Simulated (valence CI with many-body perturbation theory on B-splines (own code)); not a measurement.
**Energy levels of Ac LXVIII**

Calculated by configuration interaction combined with many-body perturbation theory (CI+MBPT): four valence electrons over a frozen Dirac-Fock core [Ar], a basis of 7 s, 7 p, 8 d, 6 f, 4 g, 1 h functions for each j, with the one-electron correlation potential Σ1 (screened to all orders), the two-electron term Σ2, the three-electron term Σ3, Breit, model QED; selected single and double excitations, second order for the rest, scaled by the run's own slope (own B-spline code, finite nucleus).

The last digits are not significant, and no measured levels were compared; by estimate large intervals hold to a few tenths of a per cent, small ones and those within an open d or f shell to about a per cent. The list stops below the first excitations out of the core. Only levels of the ground parity were solved; by the run's estimate the other parity begins above the list, which can be wrong where configurations are misplaced.

Levels 1 to 5 of 5, with energies above the lowest level, (3d3/2^4) J=0. "Leading %" is the weight of the configuration and term that name the level; weights of strongly mixed levels are sums over their largest components and can fall short, so below about 35 % the name and the second component can differ from the true leading terms, or belong to a minority configuration. In the jj column 3d3/2^4 stands for four electrons in 3d with j = 3/2. Lifetimes count E1, E2, E3, M1 and M2 decay at the calculated energies, and are blank where another channel may lead or the interval is too uncertain; long ones can be off by a factor of two.

```csv
No.,Configuration,Term,J,E (cm⁻¹),Leading %,Second component,Lifetime,Leading jj
1,3d⁴,³P,0,0,62,22 % 3d⁴ ⁵D,,3d3/2^4 (100 %)
2,3d⁴,⁵D,1,1313800,53,47 % 3d⁴ ³P,19.4 ns,3d3/2^3 3d5/2 (100 %)
3,3d⁴,³F,4,1425400,27,27 % 3d⁴ ¹G,,3d3/2^3 3d5/2 (100 %)
4,3d⁴,⁵D,2,1476000,24,21 % 3d⁴ ¹D,15.7 μs,3d3/2^3 3d5/2 (99 %)
5,3d⁴,³F,3,1506200,32,20 % 3d⁴ ³G,,3d3/2^3 3d5/2 (99 %)
```

The ionisation energy to 3d³ ²D3/2 of the next ion comes out as 7950.9 eV (NIST: 7950 ± 40 eV (theoretical)). All 5 levels together are meant to be complete up to 2498800 cm⁻¹.

The run behind this took 22 s of wall time on one thread of Arm Neoverse V1. The host was shared, so the time is rough.
